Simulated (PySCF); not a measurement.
Isomers of C6H11P.

All values: CAM-B3LYP/def2-SVPD (PySCF) at GFN2-xTB geometries, gas phase, one conformer each. Core orbitals are frozen in the response; Δα² is half the sum of the squared differences of the principal polarisabilities.

Problem. Rank by mean static polarisability, highest first.
A. `CC(C)(C)P1C=C1`
B. `[CH:1]#[C:2][CH2:3][P:4](=[CH2:5])([CH3:6])[CH3:7]` with C2–C3–P4–C5 180°
C. `[CH2:1]=[P:2][CH:3]1[CH2:4][CH2:5][CH2:6][CH2:7]1` with C1–P2–C3–C4 96°, P2–C3–C4–C5 144°, C3–C4–C5–C6 -39°, C4–C5–C6–C7 41°, C5–C6–C7–C3 -28°
D. `[CH:1]#[C:2][CH2:3][P:4]([CH3:5])[CH2:6][CH3:7]` with C2–C3–P4–C5 -69°, C3–P4–C6–C7 175°

Solution. B (14.99 Å³), D (14.43 Å³), C (13.98 Å³), A (13.72 Å³).

Problem. Rank by polarisability anisotropy Δα, highest first.
A. `[CH:1]#[C:2][PH:3][CH2:4][CH2:5][CH2:6][CH3:7]` with C2–P3–C4–C5 -169°, P3–C4–C5–C6 -179°, C4–C5–C6–C7 180°
B. `[CH3:1][C:2]1=[CH:3][P:4]1[CH:5]([CH3:6])[CH3:7]` with C3–P4–C5–C6 79°
C. `[CH2:1]=[P:2][CH:3]1[CH2:4][CH2:5][CH2:6][CH2:7]1` with C1–P2–C3–C4 96°, P2–C3–C4–C5 144°, C3–C4–C5–C6 -39°, C4–C5–C6–C7 41°, C5–C6–C7–C3 -28°
D. `[CH3:1][CH2:2][C:3]1=[CH:4][P:5]1[CH2:6][CH3:7]` with C1–C2–C3–C4 0°, C4–P5–C6–C7 -55°
E. `[CH3:1][C:2]1=[CH:3][P:4]([CH3:5])[CH2:6][CH2:7]1` with C2–C3–P4–C5 90°, C3–P4–C6–C7 16°, P4–C6–C7–C2 -20°, C1–C2–C7–C6 -167°
F. `[CH:1]#[C:2][CH2:3][P:4](=[CH2:5])([CH3:6])[CH3:7]` with C2–C3–P4–C5 180°

Solution. A (7.56 Å³), F (7.28 Å³), C (5.47 Å³), D (4.56 Å³), E (4.29 Å³), B (2.98 Å³).

All values together:

```
        SMILES  μ (D)  HOMO (eV)  LUMO (eV)  α (Å³)  Δα (Å³)
      C#CPCCCC   1.40      -8.23       0.98   14.51     7.56
  CC1=CP(C)CC1   1.89      -7.48       1.06   13.94     4.29
    C=PC1CCCC1   1.39      -8.52      -0.25   13.98     5.47
CC(C)(C)P1C=C1   1.39      -7.62       0.84   13.72     2.84
    C#CCP(C)CC   1.59      -7.99       1.31   14.43     6.60
      CC#CPCCC   1.57      -7.82       1.10   14.59     6.25
  CC1=CP1C(C)C   1.67      -7.44       1.15   13.97     2.98
 C#CCP(=C)(C)C   2.62      -6.56       1.06   14.99     7.28
    CCC1=CP1CC   1.83      -7.53       1.18   14.16     4.56
```

Conformers: `[CH:1]#[C:2][PH:3][CH2:4][CH2:5][CH2:6][CH3:7]` with C2–P3–C4–C5 -169°, P3–C4–C5–C6 -179°, C4–C5–C6–C7 180°; `[CH3:1][C:2]1=[CH:3][P:4]([CH3:5])[CH2:6][CH2:7]1` with C2–C3–P4–C5 90°, C3–P4–C6–C7 16°, P4–C6–C7–C2 -20°, C1–C2–C7–C6 -167°; `[CH2:1]=[P:2][CH:3]1[CH2:4][CH2:5][CH2:6][CH2:7]1` with C1–P2–C3–C4 96°, P2–C3–C4–C5 144°, C3–C4–C5–C6 -39°, C4–C5–C6–C7 41°, C5–C6–C7–C3 -28°; `[CH:1]#[C:2][CH2:3][P:4]([CH3:5])[CH2:6][CH3:7]` with C2–C3–P4–C5 -69°, C3–P4–C6–C7 175°; `[CH3:1][C:2]#[C:3][PH:4][CH2:5][CH2:6][CH3:7]` with C3–P4–C5–C6 -72°, P4–C5–C6–C7 -61°; `[CH3:1][C:2]1=[CH:3][P:4]1[CH:5]([CH3:6])[CH3:7]` with C3–P4–C5–C6 79°; `[CH:1]#[C:2][CH2:3][P:4](=[CH2:5])([CH3:6])[CH3:7]` with C2–C3–P4–C5 180°; `[CH3:1][CH2:2][C:3]1=[CH:4][P:5]1[CH2:6][CH3:7]` with C1–C2–C3–C4 0°, C4–P5–C6–C7 -55°.

Timing: 9 timed runs behind this (TDDFT CAM-B3LYP/def2-SVPD; inputs of 18 atoms) took 52 s to 2.4 min of wall time each (median 2 min), on one thread of Arm Neoverse V2 or Intel Xeon Platinum 8259CL (where recorded). Some hosts were shared with other jobs.
